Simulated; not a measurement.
Zn V, 26 electrons, occupied as [Ne] 3s2 3p5 3d8 4d1 (not the ground configuration). Calculated with a radial shooting solver on a logarithmic mesh with Libxc functionals: scalar-relativistic Kohn-Sham, SOGGA, spin-polarised, spherical densities, finite nucleus; open shells are filled with parallel spins first; Fermi nuclear charge, rms radius 3.9283 fm.

Normalised radial functions P(r) = r R(r), r in bohr:

```
   r/bohr * 3p down, o 4s down, + 4d up (the largest magnitude, 1.3, reaches the edge; | marks zero, & curves that meet)
 0.005656                             & o
 0.006479                             & o
 0.007423                             & o
 0.008437                             & o
 0.009666                             +*o
  0.01107                             +* o
  0.01269                             +* o
  0.01454                             +* o
  0.01665                             +* o
  0.01908                             + *o
  0.02186                             + *o
  0.02484                             +  &
  0.02846                             +  &
  0.03261                             +  o*
  0.03736                             +  o *
   0.0428                             + o   *
  0.04904                             + o     *
  0.05618                             +o       *
  0.06437                             &         *
  0.07316                            o|+         *
  0.08382                           o |+           *
  0.09603                          o  |+            *
     0.11                        o    |+            *
    0.126                        o    | +           *
   0.1444                       o     | +           *
   0.1654                       o     |  +        *
   0.1895                        o    |  +     *
   0.2154                         o   |   +*
   0.2468                           o *    +
   0.2828                        *    |o    +
    0.324                  *          |   o +
   0.3712            *                |      &
   0.4252       *                     |      + o
   0.4872    *                        |      + o
   0.5582  *                          |      + o
   0.6344  *                          |     +o
   0.7268    *                        |  o+
   0.8327       *                    o| +
    0.954            *          o     +
    1.093                * o       +  |
    1.252              o     *  +     |
    1.435            o       +  *     |
    1.644           o      +       *  |
    1.868            o   +          * |
     2.14              o+            *|
    2.452               +  o          *
    2.809                +    o       *
    3.218                  +     o    *
    3.687                     +    o  *
    4.224                       +    o*
     4.84                         +   &
    5.501                           + &
    6.302                            +&
     7.22                             &
    8.272                             &
```

3p down: eigenvalue -160.20 eV, 1 radial node at r = 0.249 bohr, <r> = 0.689 bohr, 90 % of the charge inside 1.05 bohr. 4s down (empty): eigenvalue -53.559 eV, 3 radial nodes at r = 0.0649, 0.268, 0.806 bohr, <r> = 1.78 bohr, 90 % of the charge inside 2.57 bohr. 4d up: eigenvalue -29.385 eV, 1 radial node at r = 0.946 bohr, <r> = 2.55 bohr, 90 % of the charge inside 3.74 bohr.

The calculation behind this took 2.8 s of wall time on one thread (processor not recorded).
